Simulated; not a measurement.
Results of a calculation; reference values are marked as such.
Species: Pu. Configuration: [Rn] 5f6 7s2.

Level of theory: Dirac Kohn-Sham, exchange-only LDA, spin-unpolarised, spherical densities, finite nucleus; open shells are shared between the two j in proportion to 2j + 1; Fermi nuclear charge, rms radius 5.8948 fm (a radial shooting solver on a logarithmic mesh with Libxc functionals).

Energy parts (hartree):
total: -29644.9528
kinetic: 36671.9100
electron-nucleus: -76878.8224
Hartree: 11035.1540
exchange: -473.1944

Orbitals (lengths in bohr, moments of r in powers of bohr; r(90%) holds 90 % of the orbital's charge):
orbital     occ.  eigenvalue (hartree)  r(90%)   <1/r>
1s1/2          2             -4475.242  0.0246   127.2
2s1/2          2             -842.6946  0.0867   32.32
2p1/2          2             -814.4117  0.0749   32.33
2p3/2          4             -657.9962  0.0889   23.36
3s1/2          2             -214.1003   0.211   11.74
3p1/2          2             -200.9599   0.203   11.66
3p3/2          4             -164.7238   0.229   9.283
3d3/2          4             -143.6025   0.204   9.190
3d5/2          6             -136.3305   0.211   8.721
4s1/2          2             -55.10756   0.443   5.037
4p1/2          2             -49.10210   0.445   4.933
4p3/2          4             -39.54341   0.497   4.113
4d3/2          4             -29.89910   0.504   3.937
4d5/2          6             -28.15213   0.519   3.772
4f5/2          6             -15.45018   0.523   3.515
4f7/2          8             -14.98636   0.531   3.453
5s1/2          2             -12.27205   0.903   2.255
5p1/2          2              -9.88798   0.945   2.145
5p3/2          4              -7.55161    1.06   1.837
5d3/2          4              -4.04127    1.21   1.614
5d5/2          6              -3.69419    1.25   1.550
5f5/2    2.57143              -0.05496    2.37  0.9730
5f7/2    3.42857              -0.01809    2.56  0.9330
6s1/2          2              -1.75429    2.02  0.9412
6p1/2          2              -1.06637    2.31  0.8293
6p3/2          4              -0.70201    2.71  0.6939
7s1/2          2              -0.11860    6.23  0.2997

The highest occupied level is 5f7/2 at -0.492 eV. Summed over all electrons, <r^2> = 100.8 bohr^2, which gives a Langevin (diamagnetic) susceptibility term of -79.9 x 10^-6 cm^3/mol.

Timing: the run behind this took 0.35 s (wall time) on one thread (processor not recorded).
